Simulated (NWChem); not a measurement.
|  | SMILES | formula | geometry optimised at |
|---|---|---|---|
| A | F[SiH](F)F | SiHF3 | PBE0/def2-SVP |
| B | [NH2][Mg][Cl] | MgNH2Cl | B3LYP/6-31G* (spherical d) |
| C | OBN | BNH4O | PBE0/def2-SVP |
| D | [NH2][GeH3] | GeNH5 | PBE-D3(BJ)/def2-SVP |

Problem. Rank by lowest singlet excitation energy, lowest first, as NWChem gives it at B3LYP/aug-cc-pVDZ, TDA. Flexible species stand in one conformer each, which need not be the lowest.

Solution. B (3.79 eV), D (5.56 eV), C (6.12 eV), A (10.13 eV)
